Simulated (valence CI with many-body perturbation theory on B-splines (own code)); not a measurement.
Level structure of Mt78+

Calculated by configuration interaction combined with many-body perturbation theory (CI+MBPT): three valence electrons over a frozen Dirac-Fock core [Ar] 3d10, radial functions for each j: 11 s, 11 p, 9 d, 7 f, 5 g, 2 h, 1 i, with the one-electron correlation potential Σ1, the two-electron term Σ2, the three-electron term Σ3, Breit, model QED; selected CI, second order for the rest (own B-spline code, finite nucleus).

No measured spectrum was set against this ion. As an estimate, large intervals hold to a few tenths of a per cent, small ones and those within an open d or f shell to about a per cent.

Levels 1 to 45 of 71, with energies above the lowest level, (4s^2 4p1/2) J=1/2. "Leading %" is the weight of the configuration and term that name the level; weights of strongly mixed levels are sums over their largest components and can fall short. In the jj column 3d3/2^4 stands for four electrons in 3d with j = 3/2.

| No. | Configuration | Term | J | E (Ry) | Leading % | Leading jj | Second component |
| --- | --- | --- | --- | --- | --- | --- | --- |
| 1 | 4s²4p | ²P° | 1/2 | 0.00 | 100 | 4s^2 4p1/2 (100 %) |  |
| 2 | 4s4p² | ⁴P | 1/2 | 14.86 | 47 | 4s 4p1/2^2 (100 %) | 32 % 4s4p² ²S |
| 3 | 4s²4p | ²P° | 3/2 | 60.33 | 100 | 4s^2 4p3/2 (100 %) |  |
| 4 | 4s4p² | ⁴P | 3/2 | 73.30 | 87 | 4s 4p1/2 4p3/2 (100 %) | 10 % 4s4p² ²D |
| 5 | 4s4p² | ²D | 5/2 | 74.45 | 65 | 4s 4p1/2 4p3/2 (99 %) | 35 % 4s4p² ⁴P |
| 6 | 4s4p² | ²D | 3/2 | 75.85 | 54 | 4s 4p1/2 4p3/2 (95 %) | 38 % 4s4p² ²P |
| 7 | 4s4p² | ²P | 1/2 | 76.08 | 68 | 4s 4p1/2 4p3/2 (100 %) | 32 % 4s4p² ⁴P |
| 8 | 4s²4d | ²D | 3/2 | 82.11 | 95 | 4s^2 4d3/2 (95 %) |  |
| 9 | 4p³ | ²P° | 3/2 | 90.64 | 46 | 4p1/2^2 4p3/2 (94 %) | 26 % 4p³ ²D° |
| 10 | 4s²4d | ²D | 5/2 | 92.99 | 99 | 4s^2 4d5/2 (99 %) |  |
| 11 | 4s4p4d | ⁴F° | 3/2 | 93.96 | 75 | 4s 4p1/2 4d3/2 (98 %) | 19 % 4s4p4d ²D° |
| 12 | 4s4p4d | ⁴F° | 5/2 | 95.09 | 38 | 4s 4p1/2 4d3/2 (99 %) | 36 % 4s4p4d ²F° |
| 13 | 4s4p4d | ⁴D° | 1/2 | 96.74 | 52 | 4s 4p1/2 4d3/2 (100 %) | 42 % 4s4p4d ²P° |
| 14 | 4s4p4d | ²P° | 3/2 | 97.10 | 32 | 4s 4p1/2 4d3/2 (96 %) | 27 % 4s4p4d ⁴D° |
| 15 | 4s4p4d | ⁴P° | 5/2 | 106.09 | 38 | 4s 4p1/2 4d5/2 (100 %) | 32 % 4s4p4d ⁴D° |
| 16 | 4s4p4d | ²F° | 7/2 | 107.02 | 41 | 4s 4p1/2 4d5/2 (99 %) | 36 % 4s4p4d ⁴F° |
| 17 | 4s4p4d | ²F° | 5/2 | 107.74 | 50 | 4s 4p1/2 4d5/2 (99 %) | 24 % 4s4p4d ²D° |
| 18 | 4s4p4d | ²P° | 3/2 | 107.92 | 40 | 4s 4p1/2 4d5/2 (98 %) | 31 % 4s4p4d ²D° |
| 19 | 4p²4d | ²D | 3/2 | 110.91 | 43 | 4p1/2^2 4d3/2 (99 %) | 32 % 4p²4d ⁴F |
| 20 | 4s²4f | ²F° | 5/2 | 114.72 | 99 | 4s^2 4f5/2 (99 %) |  |
| 21 | 4s²4f | ²F° | 7/2 | 118.34 | 99 | 4s^2 4f7/2 (99 %) |  |
| 22 | 4p²4d | ²D | 5/2 | 122.88 | 36 | 4p1/2^2 4d5/2 (97 %) | 18 % 4p²4d ⁴D |
| 23 | 4s4p4f | ⁴G | 5/2 | 127.64 | 67 | 4s 4p1/2 4f5/2 (99 %) | 12 % 4s4p4f ⁴F |
| 24 | 4s4p4f | ⁴G | 7/2 | 128.62 | 37 | 4s 4p1/2 4f5/2 (99 %) | 36 % 4s4p4f ²G |
| 25 | 4s4p4f | ²D | 5/2 | 129.19 | 30 | 4s 4p1/2 4f5/2 (98 %) | 25 % 4s4p4f ²F |
| 26 | 4s4p4f | ⁴F | 3/2 | 129.24 | 47 | 4s 4p1/2 4f5/2 (99 %) | 41 % 4s4p4f ²D |
| 27 | 4s4p4f | ⁴D | 7/2 | 131.50 | 39 | 4s 4p1/2 4f7/2 (100 %) | 27 % 4s4p4f ⁴F |
| 28 | 4s4p4f | ²G | 9/2 | 132.49 | 42 | 4s 4p1/2 4f7/2 (100 %) | 32 % 4s4p4f ⁴G |
| 29 | 4s4p4f | ²G | 7/2 | 132.79 | 44 | 4s 4p1/2 4f7/2 (99 %) | 27 % 4s4p4f ²F |
| 30 | 4s4p4f | ²D | 5/2 | 132.99 | 42 | 4s 4p1/2 4f7/2 (97 %) | 29 % 4s4p4f ²F |
| 31 | 4s4p² | ⁴P | 5/2 | 134.26 | 64 | 4s 4p3/2^2 (99 %) | 35 % 4s4p² ²D |
| 32 | 4s4p² | ²S | 1/2 | 136.34 | 67 | 4s 4p3/2^2 (100 %) | 21 % 4s4p² ⁴P |
| 33 | 4s4p² | ²P | 3/2 | 136.73 | 57 | 4s 4p3/2^2 (99 %) | 32 % 4s4p² ²D |
| 34 | 4p²4f | ²F° | 5/2 | 144.37 | 42 | 4p1/2^2 4f5/2 (99 %) | 29 % 4p²4f ⁴G° |
| 35 | 4p²4f | ²F° | 7/2 | 148.27 | 38 | 4p1/2^2 4f7/2 (100 %) | 17 % 4p²4f ⁴F° |
| 36 | 4p³ | ⁴S° | 3/2 | 150.35 | 54 | 4p1/2 4p3/2^2 (98 %) | 44 % 4p³ ²D° |
| 37 | 4p³ | ²D° | 5/2 | 150.53 | 91 | 4p1/2 4p3/2^2 (91 %) |  |
| 38 | 4p³ | ²P° | 1/2 | 151.56 | 95 | 4p1/2 4p3/2^2 (95 %) |  |
| 39 | 4s4p4d | ⁴D° | 3/2 | 155.40 | 45 | 4s 4p3/2 4d3/2 (100 %) | 33 % 4s4p4d ⁴P° |
| 40 | 4s4p4d | ⁴P° | 1/2 | 155.43 | 82 | 4s 4p3/2 4d3/2 (99 %) | 16 % 4s4p4d ⁴D° |
| 41 | 4s4p4d | ⁴D° | 5/2 | 155.50 | 42 | 4s 4p3/2 4d3/2 (95 %) | 25 % 4s4p4d ⁴F° |
| 42 | 4s4p4d | ²F° | 7/2 | 155.99 | 45 | 4s 4p3/2 4d3/2 (98 %) | 42 % 4s4p4d ⁴F° |
| 43 | 4s4p4d | ²D° | 3/2 | 157.53 | 59 | 4s 4p3/2 4d3/2 (97 %) | 17 % 4s4p4d ⁴P° |
| 44 | 4s4p4d | ²F° | 5/2 | 157.99 | 64 | 4s 4p3/2 4d3/2 (97 %) | 16 % 4s4p4d ²D° |
| 45 | 4s4p4d | ²P° | 1/2 | 158.21 | 69 | 4s 4p3/2 4d3/2 (95 %) | 23 % 4s4p4d ⁴D° |

The ionisation energy to 4s² ¹S0 of the next ion comes out as 7149.6 eV (NIST: 7150 ± 120 eV (theoretical)). All 71 levels together are meant to be complete up to 184.06 Ry.

Cost: the run behind this needed 2 min of wall time on one thread of Arm Neoverse V1. The host was shared with other jobs, which can slow a run.
